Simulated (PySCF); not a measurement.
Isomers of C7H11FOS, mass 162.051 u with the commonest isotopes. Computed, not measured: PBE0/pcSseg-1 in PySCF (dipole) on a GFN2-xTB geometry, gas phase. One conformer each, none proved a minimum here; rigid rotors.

Task: Order these by dipole moment, smallest first.
A. `[CH3:1][CH2:2][CH2:3][C:4]1=[CH:5][CH2:6][C@@H:7]([F:8])[S@@:9]1=[O:10]` with C1–C2–C3–C4 -178°, C2–C3–C4–C5 -117°, C4–C5–C6–C7 -13°, C5–C6–C7–F8 -96°, C6–C7–S9–O10 87°, C3–C4–S9–C7 -170°
B. `[CH2:1]=[C:2]([F:3])[C@H:4]1[CH2:5][CH2:6][S@:7](=[O:8])[CH2:9][CH2:10]1` with C1–C2–C4–C5 117°, C2–C4–C5–C6 71°, C4–C5–C6–S7 66°, C5–C6–S7–O8 45°, C6–S7–C9–C10 62°
C. `[CH:1]#[C:2][C@@:3]([CH3:4])([F:5])[S:6][CH2:7][O:8][CH2:9][CH3:10]` with C2–C3–S6–C7 38°, C3–S6–C7–O8 -79°, S6–C7–O8–C9 -67°, C7–O8–C9–C10 174°
D. `[CH3:1][S:2]/[C:3](=[CH:4]\[F:5])[C@@H:6]([CH3:7])[C:8]([CH3:9])=[O:10]` with C1–S2–C3–C4 -5°, S2–C3–C6–C7 122°, C3–C6–C8–C9 87°

Result: D (2.25 D), C (2.49 D), B (2.98 D), A (3.35 D).

Task: Order these by radius of gyration √(Σ m r²/M), largest first.
A. `[CH2:1]=[C:2]([F:3])[C@H:4]1[CH2:5][CH2:6][S@:7](=[O:8])[CH2:9][CH2:10]1` with C1–C2–C4–C5 117°, C2–C4–C5–C6 71°, C4–C5–C6–S7 66°, C5–C6–S7–O8 45°, C6–S7–C9–C10 62°
B. `[CH3:1][S:2]/[C:3](=[CH:4]\[F:5])[C@@H:6]([CH3:7])[C:8]([CH3:9])=[O:10]` with C1–S2–C3–C4 -5°, S2–C3–C6–C7 122°, C3–C6–C8–C9 87°
C. `[CH3:1][CH2:2][CH2:3][C:4]1=[CH:5][CH2:6][C@@H:7]([F:8])[S@@:9]1=[O:10]` with C1–C2–C3–C4 -178°, C2–C3–C4–C5 -117°, C4–C5–C6–C7 -13°, C5–C6–C7–F8 -96°, C6–C7–S9–O10 87°, C3–C4–S9–C7 -170°

Result: C (2.331 Å), B (2.305 Å), A (2.171 Å).

Task: Order these by rotational constant A, smallest first.
A. `[CH3:1][CH2:2][CH2:3][C:4]1=[CH:5][CH2:6][C@@H:7]([F:8])[S@@:9]1=[O:10]` with C1–C2–C3–C4 -178°, C2–C3–C4–C5 -117°, C4–C5–C6–C7 -13°, C5–C6–C7–F8 -96°, C6–C7–S9–O10 87°, C3–C4–S9–C7 -170°
B. `[CH2:1]=[C:2]([F:3])[C@H:4]1[CH2:5][CH2:6][S@:7](=[O:8])[CH2:9][CH2:10]1` with C1–C2–C4–C5 117°, C2–C4–C5–C6 71°, C4–C5–C6–S7 66°, C5–C6–S7–O8 45°, C6–S7–C9–C10 62°
C. `[CH:1]#[C:2][C@@:3]([CH3:4])([F:5])[S:6][CH2:7][O:8][CH2:9][CH3:10]` with C2–C3–S6–C7 38°, C3–S6–C7–O8 -79°, S6–C7–O8–C9 -67°, C7–O8–C9–C10 174°
D. `[CH3:1][S:2]/[C:3](=[CH:4]\[F:5])[C@@H:6]([CH3:7])[C:8]([CH3:9])=[O:10]` with C1–S2–C3–C4 -5°, S2–C3–C6–C7 122°, C3–C6–C8–C9 87°

Result: D (1560 MHz), C (1810 MHz), A (1883 MHz), B (2394 MHz).

| SMILES | point group | Ia (u·Å²) | Ib (u·Å²) | Ic (u·Å²) | κ | μa (D) | μb (D) | μc (D) |
| --- | --- | --- | --- | --- | --- | --- | --- | --- |
| CCCC1=CC[C@@H](F)[S@@]1=O | C1 | 268.36 | 722.39 | 770.21 | -0.93 | 0.52 | 3.28 | 0.41 |
| C=C(F)[C@H]1CC[S@](=O)CC1 | Cs | 211.11 | 654.86 | 660.95 | -0.99 | 2.95 | 0.00 | 0.44 |
| C#C[C@@](C)(F)SCOCC | C1 | 279.29 | 692.80 | 786.26 | -0.85 | 1.40 | 0.02 | 2.06 |
| CS/C(=C\F)[C@@H](C)C(C)=O | C1 | 323.98 | 660.83 | 737.18 | -0.82 | 1.16 | 1.88 | 0.44 |

Cost: 4 timed runs behind this (PBE0/pcSseg-1 NMR shielding; inputs of 21 atoms) took 51 to 89 s of wall time each, on one thread of various Arm Neoverse and Intel Xeon processors (where recorded). Some hosts were shared, so the times are rough.
